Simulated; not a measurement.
The same path of AlF₄GeH₃O (10 atoms, charge 0, multiplicity 1) was run twice with different band settings. Lost on the way: Ge1–F2, F5–Al7, O6–H10. Made: F2–H10.

The calculation used an electronic-structure code, RKS PBE-D4/def2-SVP.

Relaxed end points:

```xyz
10
Properties=species:S:1:pos:R:3
Ge -0.240 0.194 0.238
F 0.431 0.708 1.771
F 0.944 -0.961 -0.258
F -0.323 1.702 -0.598
F -1.426 -0.558 -1.236
O -1.788 -0.434 1.080
Al -2.893 -1.148 -0.330
H -2.913 -2.733 -0.229
H -4.138 -0.189 -0.555
H -1.791 -0.319 2.049
```

```xyz
10
Properties=species:S:1:pos:R:3
Ge -0.269 -0.084 -0.289
F -0.393 0.816 2.086
F 1.032 -0.959 0.428
F 0.092 1.580 -0.563
F -0.414 -0.760 -1.883
O -1.847 -0.364 0.467
Al -3.305 -1.242 0.029
H -3.339 -2.090 -1.313
H -4.453 -1.073 1.112
H -1.243 0.437 1.859
```

Common settings: movable images 9; climbing image yes; spring 5.0 eV/Å²; optimiser quadratic models (default); force threshold 0.03 eV/Å; iteration limit 60; end points relaxed.

| run | start path |
| --- | --- |
| 1 | through a guess of the saddle point |
| 2 | straight line |

Question: What does each run give, and how far can it be trusted?

Answer: Run 1: converged after 30 iterations, highest image 1.393 eV above the first end. A vibrational analysis at the climbing image gives one clearly imaginary mode, 78i cm⁻¹: a first-order saddle point.
Run 2: converged after 25 iterations, highest image 1.393 eV above the first end. Another band between the same ends (9 images) ends at a top of the same energy, where a vibrational analysis finds 1 clearly imaginary mode.
The orbitals stay closed-shell, which can raise the energy where a bond breaks towards radicals; this wasn't checked here.

Wall-clock times: PBE-D4/def2-SVP relaxation (2 runs, 10 atoms), 38 to 40 s each; PBE-D4/def2-SVP vibrational analysis, 69 s; PBE-D4/def2-SVP path search (2 runs, 10 atoms), 7.3 to 8.8 min each. They ran on 4 threads of Arm Neoverse V1. Launch command: `dft run input.yaml --threads 4 --pin off --max-ram 5120MiB --backend cpu --events-out ev --progress --plain --runs-dir out`. This isn't a like-for-like benchmark. The hosts were shared, and the program was a development build.
